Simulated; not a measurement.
H$_{3}$F$_{2}$InS, singlet, at a GFN2-xTB geometry (such geometries of metal compounds can be far from the true shape) (all electrons, no relativity).

Input for the program:
Input:
```yaml
crystal:
  periodic: [false, false, false]
  atoms:
    - {symbol: In, position_ang: [0.15572774, -0.53094006, -0.30431872]}
    - {symbol: H, position_ang: [-0.00252066, -2.16216723, -0.56012355]}
    - {symbol: F, position_ang: [1.79874659, 0.17382175, 0.53937570]}
    - {symbol: F, position_ang: [-0.53511859, 0.74333956, -1.64855204]}
    - {symbol: S, position_ang: [-1.11544963, 1.03724109, 1.45984542]}
    - {symbol: H, position_ang: [0.11464360, 1.49523232, 1.69660637]}
    - {symbol: H, position_ang: [-1.26824029, 1.83268840, 0.40019470]}
basis:
  gaussian:
    orbitals: STO-3G
magnetization: {spin_polarized: false}
correlation: {method: sc_nevpt2, electrons: all, active_space: {window: {electrons: 2, orbitals: 2}}}
```

Task: Estimate the total energy that SC-NEVPT2/STO-3G, CASSCF(2,2) returns for this input.

Result: -6273.962730 Ha

Task: Predict the number of basis functions from SC-NEVPT2/STO-3G, CASSCF(2,2).

Result: 49
